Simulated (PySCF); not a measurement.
Compound: C₃HClF₅ (doublet state).
SMILES with atom numbers: `[F:1][C:2]([F:3])([F:4])[C:5]([F:6])([F:7])[CH:8][Cl:9]` (hydrogens: H10 on C8)

Cartesian coordinates in Å at the GFN2-xTB level; atoms count from 1:
```
atom  x, y, z in Å
F1    -2.1468   -0.4528   -0.5696
C2    -1.1072   -0.2436    0.2278
F3    -1.3830    0.8198    0.9870
F4    -0.9952   -1.2957    1.0368
C5     0.2030   -0.0114   -0.5880
F6    -0.0745    0.8592   -1.5857
F7     0.4738   -1.2032   -1.2206
C8     1.3363    0.4933    0.2136
Cl9    1.6831   -0.1496    1.7157
H10    2.0194    1.1885   -0.2397
```

The hyperfine couplings belong to this conformer and change with its torsions.

Method used: UKS B3LYP, pcH-1 on C Cl F H, non-relativistic, mean-field spin-orbit, GIAO in PySCF 2.14.0. Geometry: GFN2-xTB, one conformer, isolated molecule. A GFN2-xTB geometry isn't a minimum of the functional, and hyperfine couplings can be far from their values at a DFT geometry. No stability test was run, so a lower SCF solution isn't excluded.

The largest Mulliken spin populations are on C8 (+0.88) and Cl9 (+0.13). No atom but C8 exceeds +0.15. The angles at C8 add up to 359.5°, so it is planar; its axial dipolar tensor and the negative coupling of its proton fit spin in a p orbital normal to that plane.

(1) Find Q in a(H) = Q·ρ(C) for the protons on the planar carbons that carry spin.

Results:

(1) 
```csv
H,C,ρ(C),a(H) (G),a/ρ (G)
H10,C8,+0.884,-22.21,-25.1
```

One proton gives one ratio, Q = -25.1 G, and no test of linearity. In McConnell's picture π spin on carbon polarises the C–H bond and leaves opposite spin at the proton, which makes Q negative, as found here.

Couplings in gauss use g_iso = 2.0067.

Cost: the PySCF run behind this (10 atoms in its input) took 86 s (wall time) on one thread of Arm Neoverse V1, with a peak memory of 0.89 GiB. The host was shared with other jobs, which can slow a run.
